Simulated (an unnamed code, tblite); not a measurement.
Removing and adding an electron: `COc1ccc(-c2sc(-c3sc(-c4sc(-c5sc(-c6sc(-c7sc(-c8ccc(C(F)=C(F)F)cc8)c8c7OCCO8)c7c6OCCO7)c6c5OCCO6)c5c4OCCO5)c4c3OCCO4)c3c2OCCO3)cc1`. Charge 0, multiplicity 1. Geometry: r2SCAN-D4/def2-SVP. The unnamed code, gas phase; energy differences of separate SCF runs; the oxidised species was run as a doublet alone; the reduced species was run as a doublet alone.

Cartesian coordinates in Å:
```
C 5.337 -1.950 14.932
O 4.586 -0.762 15.027
C 3.823 -0.402 13.965
C 3.093 0.792 14.099
C 2.284 1.249 13.068
C 2.164 0.527 11.855
C 1.323 0.998 10.765
S 1.408 0.259 9.181
C 0.197 1.322 8.498
C -0.174 1.231 7.117
S 1.008 0.795 5.897
C -0.166 0.897 4.597
C 0.163 0.618 3.236
S -1.004 0.746 1.930
C 0.179 0.271 0.718
C -0.141 0.164 -0.667
S 1.043 -0.310 -1.877
C -0.120 -0.170 -3.187
C 0.209 -0.451 -4.546
S -0.956 -0.317 -5.851
C 0.203 -0.844 -7.057
C -0.173 -0.955 -8.436
S -1.779 -1.465 -8.897
C -1.451 -1.318 -10.611
C -2.484 -1.590 -11.593
C -2.192 -1.685 -12.975
C -3.188 -1.940 -13.909
C -4.531 -2.118 -13.512
C -5.620 -2.385 -14.439
F -6.832 -2.589 -13.880
C -5.605 -2.451 -15.786
F -4.531 -2.274 -16.533
F -6.671 -2.701 -16.513
C -4.827 -2.033 -12.135
C -3.831 -1.775 -11.204
C -0.130 -0.916 -10.789
C 0.583 -0.701 -9.574
O 1.854 -0.226 -9.545
C 2.516 -0.392 -10.793
C 1.632 0.090 -11.925
O 0.444 -0.695 -12.004
C 1.432 -1.101 -6.460
C 1.435 -0.867 -5.060
O 2.534 -1.063 -4.282
C 3.515 -1.870 -4.928
C 3.715 -1.418 -6.362
O 2.518 -1.584 -7.114
C -1.355 0.225 -2.680
C -1.368 0.410 -1.279
O -2.481 0.798 -0.599
C -3.476 1.336 -1.465
C -3.655 0.456 -2.688
O -2.455 0.418 -3.457
C 1.407 0.029 1.329
C 1.399 0.224 2.729
O 2.503 0.045 3.503
C 3.699 0.003 2.730
C 3.518 -0.890 1.516
O 2.519 -0.361 0.649
C -1.400 1.277 5.116
C -1.412 1.452 6.525
O -2.548 1.744 7.208
C -3.562 2.266 6.358
C -3.711 1.413 5.113
O -2.510 1.436 4.345
C -0.248 2.206 9.472
C 0.373 2.013 10.743
O 0.050 2.784 11.821
C -1.163 3.505 11.632
C -1.171 4.172 10.272
O -1.149 3.196 9.238
C 2.902 -0.669 11.742
C 3.722 -1.134 12.771
H 5.878 -2.054 15.882
H 4.688 -2.834 14.788
H 6.069 -1.908 14.104
H 3.187 1.353 15.033
H 1.735 2.184 13.190
H -1.163 -1.561 -13.312
H -2.911 -2.008 -14.962
H -5.858 -2.168 -11.801
H -4.104 -1.703 -10.147
H 3.443 0.198 -10.740
H 2.776 -1.458 -10.942
H 1.366 1.152 -11.767
H 2.138 -0.011 -12.896
H 4.443 -1.763 -4.347
H 3.197 -2.930 -4.908
H 4.025 -0.356 -6.382
H 4.486 -2.026 -6.858
H -3.186 2.358 -1.777
H -4.406 1.390 -0.881
H -4.439 0.853 -3.348
H -3.929 -0.570 -2.376
H 3.970 1.026 2.407
H 4.487 -0.386 3.390
H 4.446 -0.948 0.930
H 3.231 -1.909 1.839
H -3.314 3.307 6.074
H -4.494 2.268 6.942
H -4.508 1.800 4.461
H -3.951 0.371 5.397
H -1.216 4.249 12.440
H -2.026 2.816 11.718
H -2.086 4.764 10.127
H -0.293 4.841 10.180
H 2.829 -1.265 10.827
H 4.270 -2.067 12.631
```

The xTB rows come from tblite. Single mean-field runs in def2-SVP are fitted with def2-universal-jkfit.

Task: Estimate orbital energies and vertical ionisation energies and electron affinities at: GFN1-xTB; GFN2-xTB; PBE-D4/def2-SVP; PBE0-D4/def2-SVP.

Result: 
```json
{"level": "GFN1-xTB", "−HOMO (eV)": "9.63", "vertical IE (eV)": "10.82", "−LUMO (eV)": "8.38", "vertical EA (eV)": "7.24", "HOMO–LUMO gap (eV)": "1.26", "IE − EA (eV)": "3.58"}
{"level": "GFN2-xTB", "−HOMO (eV)": "9.09", "vertical IE (eV)": "10.25", "−LUMO (eV)": "7.88", "vertical EA (eV)": "6.77", "HOMO–LUMO gap (eV)": "1.20", "IE − EA (eV)": "3.48"}
{"level": "PBE-D4/def2-SVP", "−HOMO (eV)": "3.57", "vertical IE (eV)": "4.74", "−LUMO (eV)": "2.24", "vertical EA (eV)": "1.22", "HOMO–LUMO gap (eV)": "1.34", "IE − EA (eV)": "3.52"}
{"level": "PBE0-D4/def2-SVP", "−HOMO (eV)": "4.35", "vertical IE (eV)": "5.15", "−LUMO (eV)": "1.83", "vertical EA (eV)": "1.13", "HOMO–LUMO gap (eV)": "2.52", "IE − EA (eV)": "4.02"}
```

 Raw xTB energy differences between charge states are shifted by several eV; the methods need an empirical correction for them. Sets without diffuse functions give affinities that are too small.

Wall times with 108 atoms in the input: PBE-D4/def2-SVP single point in the unnamed code (3 runs), 8 to 13 s each on one NVIDIA H100 GPU, with 11 threads; PBE0-D4/def2-SVP single point in the unnamed code (3 runs), 12 to 30 s each on one NVIDIA H100 GPU, with 11 threads. They ran on 11 threads of AMD EPYC 7R13, plus one NVIDIA H100 GPU. The hosts were shared, and the unnamed code was a development build.
